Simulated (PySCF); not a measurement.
Ranking problems on computed properties.

All species are isolated and taken at one optimised geometry, non-relativistic unless stated. Electronic properties by PySCF.

Dipoles, sizes and rotational constants follow the conformer. The torsions of the flexible species, by atom-mapped SMILES:
- `[CH3:1][CH2:2][c:3]1[cH:4][cH:5][c:6]([CH3:7])[cH:8][c:9]1[OH:10]`: C1–C2–C3–C4 94°, H–O10–C9–C8 1°
- `[CH2:1]=[CH:2][C:3](=[O:4])[F:5]`: C1–C2–C3–O4 0°
- `[CH2:1]=[CH:2][SiH2:3][Si@@:4]([CH3:5])([PH2:6])[CH2:7][F:8]`: C1–C2–Si3–Si4 107°, C2–Si3–Si4–C5 -66°, Si3–Si4–C7–F8 44°, H–P6–Si4–Si3 39°, H–P6–Si4–Si3 -53°
- `[CH2:1]=[C:2]1[CH2:3][C@@:4]([C:5]#[N:6])([CH2:7][C:8]#[N:9])[SiH2:10]1`: C3–C4–C7–C8 55°
- `[CH2:1]=[CH:2][c:3]1[cH:4][cH:5][c:6]([C:7]#[N:8])[cH:9][cH:10]1`: C1–C2–C3–C4 174°
- `[N:1]#[C:2][c:3]1[cH:4][cH:5][cH:6][cH:7][c:8]1[SiH2:9][NH2:10]`: C7–C8–Si9–N10 -124°, H–N10–Si9–C8 171°, H–N10–Si9–C8 -54°
- `[O:1]=[C:2]1[CH:3]=[CH:4][C@@H:5]([CH:6]2[CH2:7][CH2:8][CH2:9]2)[CH2:10]1`: C4–C5–C6–C7 -70°

Task: Rank by HOMO energy, highest first (PBE0/pcSseg-1 at GFN2-xTB geometries).
A. `C=CC(=O)F`
B. `O=C1C=C[C@@H](C2CCC2)C1`
C. `FC[Si@](P)([SiH2]C=C)C`
D. `CC#[N+]CC`
E. `C=C1C[C@@](C#N)(CC#N)[SiH2]1`
F. `C=Cc1ccc(C#N)cc1`
G. `N#Cc1ccccc1[SiH2]N`
H. `CCc1ccc(C)cc1O`

Result: H (-6.28 eV), B (-7.04 eV), F (-7.17 eV), C (-7.28 eV), G (-7.44 eV), E (-8.10 eV), A (-8.98 eV), D (-14.67 eV).

Task: Give the two extremes of that set in hartree.

Result: `CC#[N+]CC`: -0.539 Eh; `CCc1ccc(C)cc1O`: -0.231 Eh.

Task: Rank by dipole moment, highest first (PBE0/pcSseg-1 at GFN2-xTB geometries).
A. `C=C[SiH2][Si@@](C)(P)CF`
B. `CCc1ccc(C)cc1O`
C. `c1ccc2cnccc2c1`
D. `N#Cc1ccccc1[SiH2]N`

Result: D (3.25 D), C (2.57 D), A (1.63 D), B (1.45 D).

Task: Give the two extremes of that set in atomic units.

Result: `CCc1ccc(C)cc1O`: 0.57 au; `N#Cc1ccccc1[SiH2]N`: 1.28 au.

Task: Rank by HOMO–LUMO gap, lowest first (PBE0/pcSseg-1 at GFN2-xTB geometries).
A. `C=C[SiH2][Si@@](C)(P)CF`
B. `c1(ccc(C#N)cc1)C=C`
C. `O=C1C=C[C@@H](C2CCC2)C1`
D. `c1ccc2cnccc2c1`

Result: B (5.09 eV), D (5.20 eV), C (5.71 eV), A (6.72 eV).

Task: Rank by smallest rotational constant, lowest first (GFN2-xTB).
A. `CC#[N+]CC`
B. `C=Cc1ccc(C#N)cc1`
C. `C=C=CC#Cn1cccc1`
D. `C=CC(=O)F`
E. `C=C1C[C@@](C#N)(CC#N)[SiH2]1`

Result: C (0.475 GHz), B (0.632 GHz), E (0.788 GHz), A (2.149 GHz), D (3.044 GHz).

Task: By how much do the two ends of that ranking differ?

Result: By 2.569 GHz, between `C=CC(=O)F` and `C=C=CC#Cn1cccc1`.

Timing: 10 timed runs behind this (PBE0/pcSseg-1 NMR shielding; inputs of 8 to 22 atoms) took 9.3 s to 1.9 min of wall time each (median 72 s), on one thread of various AMD EPYC, Arm Neoverse and Intel Xeon processors (where recorded). Some hosts were shared with other jobs.
